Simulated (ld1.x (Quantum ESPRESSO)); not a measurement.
# Configuration tests for Sr (Z = 38) (TM)

ld1.x (Quantum ESPRESSO) 7.5 input, shortened:

```
&input
   title='Sr', zed=38., rel=1, dft='PBE', iswitch=3,
   config='[Kr] 4d0 5s1.5 5p0'
 /
 &inputp
   pseudotype=2, tm=.true., lloc=-1, rcloc=3.10,
   nlcc=.false.
 /
3
5S  1  0   1.50   0.00  3.20  3.20  0.0
5P  2  1   0.00   0.00  3.60  3.60  0.0
4D  3  2   0.00   0.00  2.25  2.25  0.0
 &test
   configts(1)='4d0 5s1.5 5p0'
 /
```

Energies are relative to the spin-unpolarised reference configuration 4d0 5s1.5 5p0; without spin polarisation the order of configurations can differ from experiment. Not all tests gave a result: 2 of 7 tests not solved or not reliable. Left out of the table: 4d0 5s1 5p0 (solver errors, printed error -2.2 eV); 4d1 5s1 5p0 (solver errors, printed error -1.4 eV).

| valence configuration | charge | ΔE all-electron (eV) | error AE − PS (meV) |
| --- | --- | --- | --- |
| 4d0 5s2 5p0 | 0 | -2.339 | -1.5 |
| 4d0 5s1 5p1 | 0 | -0.040 | +4.8 |
| 4d0 5s0 5p1 | +1 | 6.483 | +114 |
| 4d0 5s0 5p2 | 0 | 2.368 | +59 |
| 4d1 5s0 5p0 | +1 | 5.310 | +630 |

Levels in the configuration 4d0 5s1 5p1:

```csv
level,all-electron (eV),pseudo (eV)
5s,-4.180,-4.155
5p,-1.825,-1.822
```

Note: ghost state, extra bound levels that the all-electron valence spectrum of the same l lacks: s at -6.4 eV. A true bound ghost makes a file unfit for plane-wave use.

The run behind this took 1.4 s on one thread (processor not recorded).
